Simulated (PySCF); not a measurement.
C₂H₃BF₂O, SMILES C(C)(B(F)F)=O.

Coordinates come from a ωB97X-D3(BJ)/def2-SVP optimisation. The structure was generated by enumeration, and PubChem lists no compound with its InChIKey, so it may never have been made. One conformer was computed; it need not be the lowest.

Two levels are set side by side: TDDFT-PBE/def2-SVPD (PySCF) and TDDFT-B3LYP/def2-SVPD (PySCF). Vertical, same geometry. The lowest singlet is HOMO→LUMO 100 % with PBE and HOMO→LUMO 99 % with the other functional; states are paired by order. Differences are taken from unrounded values.

| quantity | TDDFT-B3LYP |
|---|---|
| lowest singlet excitation (eV) | 3.03 |
| lowest triplet excitation (TDA) (eV) | 2.35 |
| first bright state (f over 0.05) (eV) | 7.34 |
| its oscillator strength | 0.06 |

**Question.** What does TDDFT-PBE give, and how far is it from TDDFT-B3LYP? (An estimate is asked for; the answer gives what the named calculation found.)

**Answer.** 
```json
[
 {"quantity": "lowest singlet excitation (eV)", "TDDFT-PBE": "2.77", "TDDFT-PBE minus TDDFT-B3LYP": "-0.26"},
 {"quantity": "lowest triplet excitation (TDA) (eV)", "TDDFT-PBE": "2.08", "TDDFT-PBE minus TDDFT-B3LYP": "-0.27"},
 {"quantity": "first bright state (f over 0.05) (eV)", "TDDFT-PBE": "6.91", "TDDFT-PBE minus TDDFT-B3LYP": "-0.43"},
 {"quantity": "its oscillator strength", "TDDFT-PBE": "0.09", "TDDFT-PBE minus TDDFT-B3LYP": "0.02"}
]
```

A lower first singlet is the usual sign of a functional without exact exchange. Differences between two approximate levels are no errors against the true value.

Rough cost on one machine, each run with all the roots and properties that it gave: TDDFT-B3LYP against TDDFT-PBE about 4 times.
